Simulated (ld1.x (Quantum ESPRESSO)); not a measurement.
## LDA (PZ) TM dataset for Rn, scalar-relativistic all-electron reference.

```json
{
 "Element": "Rn (Z = 86)",
 "Generator": "ld1.x (Quantum ESPRESSO) 7.5",
 "Type": "norm-conserving Troullier–Martins (Kleinman–Bylander form)",
 "Functional": "LDA (PZ)",
 "Relativity": "scalar-relativistic",
 "Frozen core": "[Xe] 4f14",
 "Valence charge": "18",
 "Reference configuration": "5d10 6s2 6p5.75 (charge +0.25)",
 "Partial waves": "6s (bound): rc 1.25 bohr; 6p (bound): rc 1.50 bohr; 5d (bound): rc 1.00 bohr",
 "Local potential": "the d channel",
 "Core correction": "none"
}
```

Poles of the logarithmic derivatives, all-electron (AE) and pseudo (PS). s: poles at no energy (AE) and no energy (PS) Ry. p: poles at no energy (AE) and -1.8 (PS) Ry. d: poles at -2.4 (AE) and -2.4 (PS) Ry. Test radius 1.65 bohr.

- Cutoffs needed: 180 Ry and 300 Ry (the cutoffs (Ry, on a coarse ladder) from which the occupation-weighted sum of valence levels, in a spherical-Bessel basis at the reference potential, stays within 10 and 1 mRy of its value at 400 Ry)
- Ghost test: ghost states, extra bound levels that the all-electron valence spectrum of the same l lacks: s at -88.7 eV, p at -26.1 eV; a true bound ghost makes a file unfit for plane-wave use (spherical-Bessel basis up to 400 Ry, 20 bohr box)
- Largest excitation error: -1011 meV (all-electron minus pseudo) for 5d9 6s2 6p6, out of 7 test configurations

Timing: the run behind this took 2.7 s (wall time) on one thread (processor not recorded).
